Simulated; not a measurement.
Reactions of `CC=CBN`.

Computed with an electronic-structure code on PBE0-D4/def2-TZVP structures; ΔE is electronic, products minus reactants. CCSD(T)/CBS adds triple-zeta CCSD(T) − MP2 to the extrapolated MP2 energy (def2 sets, frozen cores). This one scheme is used for every species. Double bonds are as drawn, so ΔE can hold a change between cis and trans. Elements past krypton have def2 core potentials. For Br, I outer-core shells are correlated without core-valence functions, which leaves a few kJ/mol of doubt a bond. Scalar relativity is left out up to krypton. Each species was taken in one conformer, which may not be the lowest.

```tsv
reaction	MP2/CBS(def2) (kJ/mol)	CCSD/CBS(def2) (kJ/mol)
`C/C=C\BN` + H–F → `C/C=C\F` + `BN`	103	90
`C/C=C\BN` + HBr → `NBBr` + `C=CC`	-74	-71
`C/C=C\BN` + `NC([SiH3])S` → `NBC(N)[SiH3]` + `C/C=C/S`	11	11
`C/C=C\BN` + `FI` → `NBF` + `C/C=C/I`	-256	-240
`C/C=C\BN` + NH₃ → `NBN` + `C=CC`	-74	-77
`C/C=C\BN` + `[AlH2][SH]` → `C/C=C\[S][AlH2]` + `BN`	51	66
```

(1) Give the CCSD(T)/CBS values in the same order. (Best estimate.)

Largest T1 diagnostic: 0.012, for `BN`.

Results:

(1) Computed: 92, -70, 11, -239, -74, 60 kJ/mol.

Wall-clock times of runs on species here (2 to 14 atoms): PBE0-D4/def2-TZVP relaxation (17 runs), 0.76 to 60 s each; PBE0-D4/def2-TZVP vibrational analysis (13 runs), 1.2 s to 3.4 min each. They ran on 2 to 4 threads of various AMD EPYC, Arm Neoverse and Intel Xeon processors (where recorded). Some hosts were shared with other jobs. The program was a development build.
